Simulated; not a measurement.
Results of a calculation; reference values are marked as such.
Species: the tungsten ion W3+. Configuration: [Xe] 4f14 5d3. Level of theory: scalar-relativistic Kohn-Sham, PBEsol, spin-polarised, spherical densities, point nucleus; open shells are filled with parallel spins first (spin-orbit coupling, left out, can overturn this in heavy ions) (a radial shooting solver on a logarithmic mesh with Libxc functionals).

X-ray form factor f0, the Fourier transform of the density (f0(0) = 71):

sin(theta)/lambda (1/angstrom)  f0 (electrons)
0.05                                    70.352
0.1                                     68.521
0.15                                    65.802
0.2                                     62.549
0.25                                    59.076
0.3                                     55.606
0.4                                     49.156
0.5                                     43.602
0.6                                     38.880
0.8                                     31.294
1                                       25.572
1.25                                    20.587
1.5                                     17.447
2                                       13.805

Cost: the run behind this took 0.42 s on one thread (processor not recorded).
